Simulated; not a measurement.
Reactions of `[GaH2][C]1=NC1`.

Computed with an electronic-structure code on PBE0-D4/def2-TZVP structures; ΔE is electronic, products minus reactants. CBS: MP2 limit from def2 TZ/QZ plus the TZ coupled-cluster correction, frozen cores. This one scheme is used for every species. Functionals use def2-TZVPP. Elements past krypton have def2 core potentials. For Ga, Ge, Sb, Se, Te outer-core shells are correlated without core-valence functions, which leaves a few kJ/mol of doubt a bond. Scalar relativity is left out up to krypton. Each species was taken in one conformer, which may not be the lowest.

```json
{"reaction": "`[GaH2][C]1=NC1` + `[OH][SbH2]` → `[GaH2][O][SbH2]` + `C1=NC1`", "MP2/CBS(def2) (eV)": "-0.64", "ωB97M-V (eV)": "-0.61", "CCSD(T)/CBS(def2) (eV)": "-0.62"}
{"reaction": "`[GaH2][C]1=NC1` + dimethylamine → `C[N](C)[GaH2]` + `C1=NC1`", "MP2/CBS(def2) (eV)": "-0.44", "ωB97M-V (eV)": "-0.36", "CCSD(T)/CBS(def2) (eV)": "-0.42"}
{"reaction": "`[GaH2][C]1=NC1` + `[SiH3]N[SiH3]` → `[SiH3][N]([SiH3])[GaH2]` + `C1=NC1`", "MP2/CBS(def2) (eV)": "-0.52", "ωB97M-V (eV)": "-0.45", "CCSD(T)/CBS(def2) (eV)": "-0.51"}
{"reaction": "`[GaH2][C]1=NC1` + silanol → `[GaH3]` + `O[SiH2]C1=NC1`", "MP2/CBS(def2) (eV)": "0.02", "ωB97M-V (eV)": "-0.07", "CCSD(T)/CBS(def2) (eV)": "0.00"}
{"reaction": "`[GaH2][C]1=NC1` + H₂ → `C1=NC1` + `[GaH3]`", "MP2/CBS(def2) (eV)": "0.15", "ωB97M-V (eV)": "-0.01", "CCSD(T)/CBS(def2) (eV)": "0.07"}
{"reaction": "`[GaH2][C]1=NC1` + `O=C(S)[TeH]` → `O=[C](S)[GaH2]` + `[TeH]C1=NC1`", "MP2/CBS(def2) (eV)": "0.33", "ωB97M-V (eV)": "0.27", "CCSD(T)/CBS(def2) (eV)": "0.29"}
{"reaction": "`[GaH2][C]1=NC1` + `COC(C)C` → `C[CH](C)[GaH2]` + `COC1=NC1`", "MP2/CBS(def2) (eV)": "0.07", "ωB97M-V (eV)": "0.09", "CCSD(T)/CBS(def2) (eV)": "0.12"}
{"reaction": "`[GaH2][C]1=NC1` + `C[SeH]` → `C[Se][GaH2]` + `C1=NC1`", "MP2/CBS(def2) (eV)": "-1.02", "ωB97M-V (eV)": "-0.97", "CCSD(T)/CBS(def2) (eV)": "-1.00"}
{"reaction": "`[GaH2][C]1=NC1` + CH₃OH → `COC1=NC1` + `[GaH3]`", "MP2/CBS(def2) (eV)": "0.51", "ωB97M-V (eV)": "0.33", "CCSD(T)/CBS(def2) (eV)": "0.48"}
{"reaction": "`[GaH2][C]1=NC1` + `C[O][GeH3]` → `[GaH2][GeH3]` + `COC1=NC1`", "MP2/CBS(def2) (eV)": "0.33", "ωB97M-V (eV)": "0.17", "CCSD(T)/CBS(def2) (eV)": "0.27"}
```

Largest T1 diagnostic: 0.017, for `O=[C](S)[GaH2]`.

Wall-clock times of runs on species here (2 to 15 atoms): PBE0-D4/def2-TZVPP single point (23 runs), 0.05 to 4.3 s each; wB97M-V/def2-TZVPP single point (23 runs), 0.15 to 15 s each; PBE0-D4/def2-TZVP relaxation (23 runs), 0.15 s to 2 min each; PBE0-D4/def2-TZVP vibrational analysis (22 runs), 0.15 s to 3.2 min each. They ran on 2 to 4 threads of various AMD EPYC, Arm Neoverse and Intel Xeon processors (where recorded). Some hosts were shared with other jobs. The program was a development build.
